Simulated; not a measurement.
Reactions of ClH$_{2}$InO (`[OH][InH][Cl]`).

Gas-phase electronic energies from the program, PBE0-D4/def2-TZVP geometries. CCSD(T)/CBS adds triple-zeta CCSD(T) − MP2 to the extrapolated MP2 energy (def2 sets, frozen cores). This one scheme is used for every species, atoms too. No spin–orbit coupling; open shells (•) take unrestricted orbitals. Elements past krypton have def2 core potentials. Bonds to Br, Ga, In are less sure, by a few kJ/mol each and by 10 to 20 or more in all where they break to atoms, as the def2 sets lack core-valence functions. Scalar relativity is left out up to krypton. One conformer a species, not always the lowest.

Problem. Order these by ΔE at CCSD(T)/CBS, lowest first. (An estimate is asked.)
A. `[OH][InH][Cl]` + `C[N](C)[Ga]([Br])[Br]` → `C[N](C)[InH][OH]` + `[Cl][Ga]([Br])[Br]`
B. `[OH][InH][Cl]` + NH₃ → `[NH2][InH][OH]` + HCl
C. `[OH][InH][Cl]` + H• → `[O][InH][Cl]`• + H₂
D. `[OH][InH][Cl]` + `CCNC` → `CC[N](C)[InH][Cl]` + H₂O

Solution. D (+2.9 kcal/mol), A (+13.4 kcal/mol), C (+16.3 kcal/mol), B (+26.7 kcal/mol).

Largest T1 diagnostic: 0.017, for `[O][InH][Cl]`•.

Wall-clock times of runs on species here: PBE0-D4/def2-TZVP vibrational analysis (11 runs), 0.15 s to 3.1 min each. They ran on 2 to 4 threads of AMD EPYC 7R13 (where recorded), plus one NVIDIA H100 GPU for 3 of the runs. Some shared hosts and GPUs; development build.
